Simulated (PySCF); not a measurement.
## Structure elucidation problem

The spectra below were simulated for a compound C$_{6}$H$_{16}$OSi$_{2}$.

¹H NMR (500 MHz, computed): δ 4.78 (m, 1H), 0.90 (m, 2H), 0.88 (m, 3H), 0.82 (m, 2H), 0.37 (m, 2H), 0.09 (s, 6H).

¹³C{¹H} NMR (computed): δ 14.7, 8.8, -0.4, -1.2.

[PySCF 2.14: GFN2-xTB geometry; shielding tensors at PBE0/pcSseg-1 (GIAO); non-relativistic Hamiltonian; gas phase; one computed conformer; rapidly exchanging positions averaged]

Referencing at the same level of theory: TMS for ¹H and ¹³C.

Q: Propose a structure and justify it.

A: 
The formula gives 1 degree of unsaturation (1 ring in the answer). 4 carbon signals for 6 carbons: some carbons are equivalent by symmetry or fast rotation. Carbon types of the structure: 3 × CH2, 3 × CH3, leaving 1 H on heteroatoms. δC 8.8: methyl carbon; aliphatic region, no heteroatom directly attached. δC -0.4: methyl carbon bonded to Si; an electropositive neighbour leaves it electron-rich and shielded. δC -1.2: three-membered-ring carbon; carbons of three-membered rings are unusually shielded. δH 0.90, 0.37: hydrogen on a three-membered-ring carbon; cyclopropane-type protons are shielded by the ring. δH 0.88: hydrogen on a methyl carbon. δH 0.82: hydrogen on an sp3 CH2 bonded to Si; an electropositive neighbour shields it, as in TMS itself. δH 0.09: hydrogen on a methyl carbon bonded to Si; an electropositive neighbour shields it, as in TMS itself.

Structure: `CC[Si](C)(C)O[SiH]1CC1`.

The data come from this structure; uniqueness wasn't tested.

Shifts are as computed. Against solution values, carbons near 30 ppm lie about +3 ppm off and those near 130 ppm about +5 ppm. Of 1211 compounds with measured shifts, 218 miss one by over three times the rms of a fit or turn the order of signals round; such compounds aren't used in these exercises. Multiplicities follow the n + 1 count of equivalent neighbours, as no J values were calculated; m marks all less simple cases, F and P coupling included.

Run time: the PBE0/pcSseg-1 NMR shielding run behind this (25 atoms in its input) took 61 s of wall time on one thread (processor not recorded).
